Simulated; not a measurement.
## Telling isomers of FH2NSSi apart by their spectra

These gas-phase data were calculated for one isomer of FH2NSSi at B3LYP-D3(BJ)/def2-SVP (harmonic, unscaled wavenumbers; equilibrium rotational constants with average atomic masses):

- rotational constants: 8.175, 3.307, 2.354 GHz
- all wavenumbers above 1500 cm⁻¹: 3691, 3583, 1517

Candidates:

(1) `F[Si@@H]1NS1`, a singlet
(2) `N[Si](F)=S`, a singlet
(3) `[H]/N=[Si](\F)S`, a singlet

Question: Which structure fits?

Answer: Candidate (2). No mode falls between 2500 and 2800 cm⁻¹, where the S–H stretch of (3) would stand. No mode falls between 2000 and 2380 cm⁻¹, where the Si–H stretch of (1) would stand.

The same quantities for all candidates:

|  | rotational constants (GHz) | wavenumbers above 1500 cm⁻¹ | E above the lowest, B3LYP-D3(BJ)/def2-SVP (kcal/mol) |
| --- | --- | --- | --- |
| (1) | 10.33, 3.318, 2.922 | 3492, 2316 | 47.8 |
| (2) | 8.175, 3.307, 2.354 | 3691, 3583, 1517 | 0.0 |
| (3) | 6.754, 3.635, 2.363 | 3625, 2674 | 35.3 |

Harmonic stretches to hydrogen usually lie a few per cent above observed fundamentals. Each candidate is one conformer. Programs: an electronic-structure code.

Time and hardware: 6 timed runs behind this (inputs of 6 atoms) needed 14 to 45 s of wall time each (median 30 s), on one thread of Arm Neoverse V2. Launch command: `dft run input.yaml --threads 1 --pin off --max-ram 2610MiB --events-out events.jsonl --progress --plain --runs-dir runs`. The hosts were shared, and the program was a development build.
